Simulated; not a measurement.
The same path of AlF2H3Si (7 atoms, charge 0, multiplicity 1) was run twice with different band settings. Lost on the way: Si2–H5. Made: Al4–H5.

Method: RKS BLYP-D4/STO-3G.

Relaxed end points:

```xyz
7
Properties=species:S:1:pos:R:3
F -0.238 -1.495 1.617
Si 0.552 -0.660 0.399
F 1.031 -1.869 -0.652
Al -0.761 1.016 -0.580
H 1.803 -0.141 1.010
H -1.205 2.213 0.239
H -1.184 0.937 -2.034
```

```xyz
7
Properties=species:S:1:pos:R:3
F -0.847 -1.992 1.430
Si 0.085 -1.101 0.402
F 1.064 -2.330 -0.095
Al -0.064 1.218 -0.373
H 1.414 1.559 -0.356
H -0.964 1.783 0.706
H -0.688 0.862 -1.713
```

Common settings: spring 5.0 eV/Å²; optimiser quadratic models (default); start path through a guess of the saddle point; force threshold 0.05 eV/Å; iteration limit 60; end points relaxed.

| run | movable images | climbing image |
| --- | --- | --- |
| 1 | 7 | yes |
| 2 | 8 | no |

Problem. What does each run give, and how far can it be trusted?

Solution. Run 1: converged after 20 iterations, highest image 0.774 eV above the first end. A vibrational analysis at the climbing image gives one clearly imaginary mode, 484i cm⁻¹: a first-order saddle point.
Run 2: converged after 20 iterations, highest image 0.579 eV above the first end. No image climbed, so the highest image needn't sit at the top of the path.
The orbitals stay closed-shell, which can raise the energy where a bond breaks towards radicals; this wasn't checked here. Limits of this set-up: minimal basis.

Wall-clock times: BLYP-D4/STO-3G relaxation (2 runs, 7 atoms), 8 to 13 s each; BLYP-D4/STO-3G vibrational analysis, 31 s; BLYP-D4/STO-3G path search (2 runs, 7 atoms), 2.5 to 2.8 min each. They ran on one thread of Arm Neoverse V2. The times give a sense of scale, and aren't a controlled comparison. The hosts were shared with other jobs. The program was a development build.
